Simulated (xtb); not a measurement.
C5H4N, doublet, at a GFN2-xTB geometry.

Here is a job for xtb.
```
$ xtb mol.xyz --gfn 2 --uhf 1 --etemp 10000 --json

# file mol.xyz
10

C      0.63209058    -1.22024868     0.00213114
N     -0.64629227    -1.23442534    -0.05415938
C     -1.34250590    -0.10541752    -0.06100991
C     -0.67699484     1.10741371    -0.00646097
C      0.71176925     1.11346857     0.05449419
C      1.41491343    -0.08547821     0.06018361
H     -2.41988510    -0.18337616    -0.10983212
H     -1.23281981     2.03263606    -0.01143014
H      1.24980916     2.05081684     0.09769064
H      2.49130647    -0.11752659     0.10665885
```

### Question
What partial charges in atom order does GFN2-xTB (xtb) give?

### Answer
C1 -0.01, N2 -0.13, C3 0.04, C4 -0.04, C5 -0.02, C6 -0.03, H7 0.05, H8 0.05, H9 0.04, H10 0.05

### Question
What dipole moment does GFN2-xTB give?

### Answer
2.26 D

### Question
Predict the total energy (a free energy at this electronic temperature) from GFN2-xTB.

### Answer
-15.6026 Eh
